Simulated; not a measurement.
Rg I, configuration [Rn] 5f14 6d10 7s0.75 7p0.25 (fractional occupations, a model configuration).

Calculated with a radial shooting solver on a logarithmic mesh with Libxc functionals: Dirac Kohn-Sham, PBE, spin-unpolarised, spherical densities, finite nucleus; open shells fill j = l - 1/2 first; Fermi nuclear charge, rms radius 6.05 fm (estimated from 0.836 A^(1/3) + 0.57 fm).

Energy parts (eV):
| part | energy |
|---|---|
| total | -1257093.56 |
| kinetic | 1775737.18 |
| electron-nucleus | -3464330.29 |
| Hartree | 450284.90 |
| exchange-correlation | -18785.35 |

Orbitals (lengths in bohr, moments of r in powers of bohr; r(90%) holds 90 % of the orbital's charge):
| orbital | occ. | eigenvalue (eV) | <1/r> | <r> | <r^4> | r(90%) | small-component weight |
|---|---|---|---|---|---|---|---|
| 1s1/2 | 2 | -186712.4 | 181.6 | 0.009997 | 6.627e-08 | 0.0190 | 2.01e-01 |
| 2s1/2 | 2 | -37755.13 | 48.51 | 0.04099 | 7.993e-06 | 0.0662 | 4.95e-02 |
| 2p1/2 | 2 | -36794.53 | 49.16 | 0.03187 | 4.174e-06 | 0.0559 | 5.02e-02 |
| 2p3/2 | 4 | -26495.63 | 28.44 | 0.04508 | 0.00001222 | 0.0735 | 3.81e-02 |
| 3s1/2 | 2 | -10079.89 | 17.03 | 0.1085 | 0.0002878 | 0.162 | 1.74e-02 |
| 3p1/2 | 2 | -9604.264 | 17.09 | 0.1003 | 0.0002320 | 0.154 | 1.75e-02 |
| 3p3/2 | 4 | -7120.604 | 11.58 | 0.1239 | 0.0005028 | 0.186 | 1.39e-02 |
| 3d3/2 | 4 | -6367.760 | 11.48 | 0.1056 | 0.0003030 | 0.165 | 1.38e-02 |
| 3d5/2 | 6 | -5938.292 | 10.64 | 0.1120 | 0.0003688 | 0.173 | 1.30e-02 |
| 4s1/2 | 2 | -2855.820 | 7.246 | 0.2330 | 0.005420 | 0.334 | 6.76e-03 |
| 4p1/2 | 2 | -2622.538 | 7.176 | 0.2284 | 0.005220 | 0.332 | 6.69e-03 |
| 4p3/2 | 4 | -1918.034 | 5.303 | 0.2715 | 0.01015 | 0.391 | 5.30e-03 |
| 4d3/2 | 4 | -1553.147 | 5.135 | 0.2630 | 0.009653 | 0.388 | 5.07e-03 |
| 4d5/2 | 6 | -1438.197 | 4.837 | 0.2745 | 0.01134 | 0.404 | 4.79e-03 |
| 4f5/2 | 6 | -959.0414 | 4.622 | 0.2539 | 0.009365 | 0.387 | 4.43e-03 |
| 4f7/2 | 8 | -925.3697 | 4.510 | 0.2593 | 0.01009 | 0.394 | 4.31e-03 |
| 5s1/2 | 2 | -727.2831 | 3.340 | 0.4622 | 0.07947 | 0.651 | 2.54e-03 |
| 5p1/2 | 2 | -623.4550 | 3.240 | 0.4700 | 0.08696 | 0.667 | 2.43e-03 |
| 5p3/2 | 4 | -423.7078 | 2.514 | 0.5552 | 0.1686 | 0.786 | 1.87e-03 |
| 5d3/2 | 4 | -271.9905 | 2.309 | 0.5888 | 0.2264 | 0.849 | 1.63e-03 |
| 5d5/2 | 6 | -243.5474 | 2.186 | 0.6146 | 0.2690 | 0.886 | 1.52e-03 |
| 5f5/2 | 6 | -65.8532 | 1.801 | 0.7233 | 0.6318 | 1.09 | 1.08e-03 |
| 5f7/2 | 8 | -60.0302 | 1.753 | 0.7411 | 0.7020 | 1.12 | 1.04e-03 |
| 6s1/2 | 2 | -125.0723 | 1.470 | 0.9544 | 1.452 | 1.34 | 7.35e-04 |
| 6p1/2 | 2 | -88.4131 | 1.356 | 1.023 | 1.982 | 1.46 | 6.40e-04 |
| 6p3/2 | 4 | -48.4954 | 1.037 | 1.266 | 4.794 | 1.82 | 4.21e-04 |
| 6d3/2 | 4 | -8.4797 | 0.7448 | 1.756 | 24.47 | 2.69 | 2.19e-04 |
| 6d5/2 | 6 | -5.7427 | 0.6764 | 1.936 | 39.61 | 3.02 | 1.81e-04 |
| 7s1/2 | 0.75 | -8.6335 | 0.4998 | 2.568 | 91.12 | 3.80 | 9.60e-05 |
| 7p1/2 | 0.25 | -2.5478 | 0.3639 | 3.538 | 416.0 | 5.53 | 4.75e-05 |
| 7p3/2 | 0 | -0.7317 | 0.2314 | 5.522 | 2812 | 8.84 | 1.68e-05 |

The highest occupied level is 7p1/2 at -2.548 eV. Summed over all electrons, <r^2> = 80.28 bohr^2, which gives a Langevin (diamagnetic) susceptibility term of -63.6 x 10^-6 cm^3/mol.

The calculation behind this took 4.3 s on one thread (processor not recorded).
